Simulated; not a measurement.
All-electron atom: Np21+ in [Xe] 4f14 5d4. Method: scalar-relativistic Kohn-Sham, PBE, spin-unpolarised, spherical densities, point nucleus; computed with a radial shooting solver on a logarithmic mesh with Libxc functionals.

Radial electron density D(r) = 4 pi r^2 rho(r):

r (bohr)  D(r) (e/bohr)
0.001046          25.03
0.001373          35.04
0.001787          47.69
0.002346          63.87
0.003055          82.19
0.003977          101.6
0.005221          119.8
0.006798          131.7
0.008852          134.7
0.01162           128.2
0.01513           119.5
0.0197            121.0
0.02586           142.5
0.03367           172.4
0.0442            182.3
0.05755           160.4
0.07494           144.3
0.09836           165.6
0.1281            172.5
0.1668            128.9
0.2189            109.0
0.285             126.1
0.3712            97.45
0.4872            49.85
0.6344            33.17
0.8327            18.75
1.084             4.942
1.412            0.4867
1.853           0.01241

D(r) has 4 maxima, at r = 0.00837, 0.0415, 0.117, 0.287 bohr, and minima at 0.0169, 0.0737, 0.207 bohr, inside which lie 1.83, 10.83, 30.23 electrons.

The calculation behind this took 0.15 s of wall time on one thread (processor not recorded).
